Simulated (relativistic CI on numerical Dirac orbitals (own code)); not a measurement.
**Electric-dipole transitions in Bh LVII**

These numbers are calculated, not measured: Dirac-Coulomb-Breit CI, separate exchange-only KLI orbitals for each configuration, model QED (radiative potential, 1s self-energy scaled to tabulated hydrogen-like ionisation energies), unscaled Slater integrals (own radial code, finite nucleus).

Configurations in the expansion (outside the closed core [Ar] 3d10 4p6 4d10): 4s2 4f5, 4s2 4f4 5s, 4s2 4f4 5p, 4s2 4f3 5s2, 4s 4f6, 4s2 4f3 5s 5p, 4s2 4f3 5p2, 4s2 4f4 6s. Levels of other configurations are missing.

| λ vac (Å) | Lower | Upper | A (s⁻¹) | gf | Branching (%) |
| --- | --- | --- | --- | --- | --- |
| 21.477 | 4s2 4f5 2H°_9/2 [7] | 4s2 4f4 5s 4H_7/2 [199] | 5.84e+06 | 3.23e-06 | 8.9 |
| 21.876 | 4s2 4f5 2H°_11/2 [13] | 4s2 4f4 5s 4I_9/2 [200] | 7.73e+06 | 5.55e-06 | 6.0 |
| 22.448 | 4s2 4f5 6H°_9/2 [15] | 4s2 4f4 5s 4H_7/2 [199] | 2.61e+05 | 1.58e-07 | 0.4 |
| 22.510 | 4s2 4f5 6H°_11/2 [21] | 4s2 4f4 5s 4I_9/2 [200] | 7.55e+05 | 5.73e-07 | 0.6 |
| 22.512 | 4s2 4f5 6F°_5/2 [16] | 4s2 4f4 5s 4H_7/2 [199] | 7.67e+05 | 4.66e-07 | 1.2 |
| 22.708 | 4s2 4f5 6F°_9/2 [27] | 4s2 4f4 5s 4I_9/2 [200] | 4.28e+05 | 3.31e-07 | 0.3 |
| 22.754 | 4s2 4f5 4G°_7/2 [26] | 4s2 4f4 5s 4H_7/2 [199] | 7.98e+06 | 4.96e-06 | 12.1 |
| 22.795 | 4s2 4f5 2H°_11/2 [34] | 4s2 4f4 5s 4I_9/2 [200] | 1.09e+07 | 8.49e-06 | 8.4 |
| 22.838 | 4s2 4f5 4H°_9/2 [31] | 4s2 4f4 5s 4H_7/2 [199] | 3.85e+06 | 2.41e-06 | 5.9 |
| 22.900 | 4s2 4f5 6F°_11/2 [38] | 4s2 4f4 5s 4I_9/2 [200] | 1.87e+06 | 1.47e-06 | 1.4 |
| 23.000 | 4s2 4f5 4G°_5/2 [39] | 4s2 4f4 5s 4H_7/2 [199] | 4.11e+06 | 2.61e-06 | 6.3 |
| 23.057 | 4s2 4f5 2H°_11/2 [43] | 4s2 4f4 5s 4I_9/2 [200] | 1.37e+07 | 1.10e-05 | 10.6 |
| 23.123 | 4s2 4f5 4G°_5/2 [42] | 4s2 4f4 5s 4H_7/2 [199] | 3.41e+06 | 2.18e-06 | 5.2 |
| 23.147 | 4s2 4f5 2H°_11/2 [46] | 4s2 4f4 5s 4I_9/2 [200] | 7.83e+06 | 6.29e-06 | 6.0 |
| 23.257 | 4s2 4f5 4G°_7/2 [48] | 4s2 4f4 5s 4H_7/2 [199] | 1.32e+06 | 8.56e-07 | 2.0 |
| 23.257 | 4s2 4f5 2D°_5/2 [49] | 4s2 4f4 5s 4H_7/2 [199] | 3.74e+05 | 2.43e-07 | 0.6 |
| 23.511 | 4s2 4f5 4I°_9/2 [53] | 4s2 4f4 5s 4H_7/2 [199] | 1.05e+06 | 6.96e-07 | 1.6 |
| 23.589 | 4s2 4f5 2H°_11/2 [57] | 4s2 4f4 5s 4I_9/2 [200] | 3.86e+06 | 3.22e-06 | 3.0 |
| 23.832 | 4s2 4f5 2H°_11/2 [61] | 4s2 4f4 5s 4I_9/2 [200] | 9.13e+05 | 7.78e-07 | 0.7 |
| 23.926 | 4s2 4f5 4D°_5/2 [62] | 4s2 4f4 5s 4H_7/2 [199] | 5.09e+05 | 3.50e-07 | 0.8 |
| 24.001 | 4s2 4f5 4F°_5/2 [67] | 4s2 4f4 5s 4H_7/2 [199] | 1.33e+06 | 9.16e-07 | 2.0 |
| 24.074 | 4s2 4f5 6F°_7/2 [70] | 4s2 4f4 5s 4H_7/2 [199] | 3.13e+05 | 2.18e-07 | 0.5 |
| 24.298 | 4s2 4f5 4K°_11/2 [87] | 4s2 4f4 5s 4I_9/2 [200] | 4.43e+05 | 3.92e-07 | 0.3 |
| 24.361 | 4s2 4f5 2H°_9/2 [86] | 4s2 4f4 5s 4H_7/2 [199] | 1.88e+05 | 1.34e-07 | 0.3 |
| 24.374 | 4s2 4f5 4H°_7/2 [91] | 4s2 4f4 5s 4I_9/2 [200] | 1.31e+05 | 1.17e-07 | 0.1 |
| 24.387 | 4s2 4f5 2H°_11/2 [92] | 4s2 4f4 5s 4I_9/2 [200] | 4.45e+05 | 3.97e-07 | 0.3 |
| 24.457 | 4s2 4f5 4H°_7/2 [91] | 4s2 4f4 5s 4H_7/2 [199] | 4.00e+05 | 2.87e-07 | 0.6 |
| 24.605 | 4s2 4f5 2H°_11/2 [102] | 4s2 4f4 5s 4I_9/2 [200] | 5.43e+05 | 4.93e-07 | 0.4 |
| 24.638 | 4s2 4f5 2I°_11/2 [107] | 4s2 4f4 5s 4I_9/2 [200] | 2.01e+05 | 1.83e-07 | 0.2 |
| 25.141 | 4s2 4f5 2F°_5/2 [122] | 4s2 4f4 5s 4H_7/2 [199] | 3.88e+05 | 2.94e-07 | 0.6 |

Terms are leading LS components. Brackets give the number of a level in order of energy, since labels repeat. The list gives strong lines, with weight on those to low levels, without lines whose two gauges differ by over a factor of 2.5, among the lowest 200 of 2907 levels, so that lines to higher ones, which can be the strongest, are missing. Levels whose partners in the same complex of configurations lie outside the list can be far off, and so can their lines. Rates are taken at the computed energies, electric ones in the length gauge.

At this charge energies of transitions that change n are usually good to better than 1 %, and those within a shell (Δn = 0) to a few per cent.

LS names give the leading component of a level, which can be under half, so a name can repeat, a term be missing and a line seem to break the LS rules.

Cost: the run behind this took 1 s on one thread (processor not recorded).
